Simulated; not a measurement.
Calculated with an electronic-structure code (gas phase, PBE0-D4/def2-TZVP geometries, no zero-point term in ΔE). CBS: MP2 limit from def2 TZ/QZ plus the TZ coupled-cluster correction, frozen cores. This one scheme is used for every species. DFT in def2-TZVPP. Elements past krypton have def2 core potentials. For Hf outer-core shells are correlated without core-valence functions, which leaves a few kJ/mol of doubt a bond. One conformer a species, not always the lowest.

Reaction (ligand exchange at the Si–O bond): `CS[Si]O[SiH3]` + `[OH][Hf]([Cl])([Cl])[Cl]` → `[SiH3][O][Hf]([Cl])([Cl])[Cl]` + `CS[Si]O`

```tsv
level	ΔE (kJ/mol)
B2PLYP	-20.5
r2SCAN	-18.9
PBE0	-20.3
MP2/def2-QZVPP	-21.8
SCS-MP2/def2-QZVPP	-21.6
HF/CBS(def2)	-21.0
MP2/CBS(def2)	-20.7
CCSD/CBS(def2)	-19.7
```

Task: What does CCSD(T)/CBS give? (An estimate is asked.)

Result: Computed: -19.8 kJ/mol. The listed levels differ from it by -0.7, 0.9, -0.5, -2.0, -1.8, -1.2, -0.9, 0.1 kJ/mol.

Largest T1 diagnostic among the species: 0.014.

The D4 term adds +3.3 kJ/mol with B3LYP and +1.7 kJ/mol with PBE0; it sums over pairs of atoms, weighted by their polarisabilities, and B3LYP, whose exchange is more repulsive, gets the larger term.

B3LYP here is the variant with VWN-RPA as its local correlation; programs differ in this.

CCSD(T)/CBS has its own doubt, a few kJ/mol and more with outer-core shells, so smaller differences from it don't rank the levels.

Wall-clock times of runs on species here (6 to 11 atoms): PBE0-D4/def2-TZVPP single point (4 runs), 2.6 to 6 s each on 2 to 4 threads, plus one NVIDIA H100 GPU for one of the runs; PBE0-D4/def2-TZVP vibrational analysis (3 runs), 87 s to 2.1 min each on 2 to 4 threads, plus one NVIDIA H100 GPU for one of the runs. They ran on various AMD EPYC, Arm Neoverse and Intel Xeon processors. The hosts and some GPUs were shared, and the program was a development build.
